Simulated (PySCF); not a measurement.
diarsenic (As2), singlet, at a GFN2-xTB geometry.

The PySCF input:
```python
from pyscf import gto, scf, dft, solvent

mol = gto.Mole()
mol.atom = '''
    As   -0.000000   -0.000000   -1.047071
    As    0.000000    0.000000    1.047071
'''
mol.basis = '6-31g*'
mol.charge = 0
mol.spin = 0
mol.verbose = 3
mol.build()

mf = dft.RKS(mol)
mf.xc = 'pbe'
mf = mf.PCM()
mf.with_solvent.method = 'IEF-PCM'
mf.with_solvent.eps = 2.3741
mf.with_solvent.r_probe = 0.5
mf.kernel()
```

### Question
What is the computed total energy (PBE/6-31G*, IEF-PCM(toluene) (PySCF))?

### Answer
-4470.5207 Eh

### Question
What is the computed HOMO energy (PBE/6-31G*, IEF-PCM(toluene))?

### Answer
-6.53 eV

### Question
Give the HOMO-LUMO gap at the level PBE/6-31G*, IEF-PCM(toluene).

### Answer
3.18 eV

### Question
What nuclear repulsion energy does PBE/6-31G*, IEF-PCM(toluene) give?

### Answer
275.1838 Eh

### Question
Predict the number of basis functions from PBE/6-31G*, IEF-PCM(toluene).

### Answer
64
